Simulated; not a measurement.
Series: Si29H36 with surface Si-H replaced by Si-Cl, the Cl placed only on the 12 monohydride (SiH) sites and spread among those. Isolated molecules, 0 K electronic values unless said otherwise. Each species was relaxed from one start; no search for lower structures was made at this level.

These are PBE-D3(BJ)/def2-SVP values and carry that method's errors. All candidates: neutral, multiplicity 1.

```yaml
HOMO: -6.30 eV
vertical ionisation energy (Delta-SCF): 7.61 eV
LUMO: -2.73 eV
```

Problem. Say which member has these values.
A. Si29H27(Cl)9 nanodot, groups spread as far apart as possible
B. Si29H32(Cl)4 nanodot, groups spread as far apart as possible
C. Si29H36 nanodot
D. Si29H30(Cl)6 nanodot, groups spread as far apart as possible

Solution. B, Si29H32(Cl)4 nanodot, groups spread as far apart as possible. The others give Si29H36 nanodot: -6.21 eV, 7.55 eV, -2.43 eV; Si29H30(Cl)6 nanodot, groups spread as far apart as possible: -6.32 eV, 7.62 eV, -2.98 eV; Si29H27(Cl)9 nanodot, groups spread as far apart as possible: -6.27 eV, 7.58 eV, -3.27 eV
